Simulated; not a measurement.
Someone proposes this structure and relaxes it. [SnI3]+ (intended: SMILES [I][Sn+]([I])[I]), all coordinates scaled by 0.88.

```xyz
4

Sn    -0.0001     0.0006     0.0011
I      2.2442    -0.4329    -0.6821
I     -0.8800    -1.0573     1.9496
I     -1.3642     1.4896    -1.2686
```
Charge +1, spin multiplicity 1.

Question: What does the optimisation end at, by PBE0/def2-TZVP with def2 ECPs, restricted?

Answer: After 3 energy evaluations the energy has fallen by 25.0 kcal/mol and the intended bonds are there. The end point (D3h): minimum.

Final geometry:
```xyz
4

Sn    -0.0001     0.0000     0.0001
I      2.4388    -0.4706    -0.7404
I     -0.9559    -1.1482     2.1180
I     -1.4829     1.6188    -1.3777
```

Bonds are judged by distance (1.2 times the sum of covalent radii, 1.32 for bridging hydrogen, 1.5 where pieces are held stiffly; atoms across a flat four-ring of two O, N, S or halogen bridges, and doubly bridged s-block atoms, are not joined).
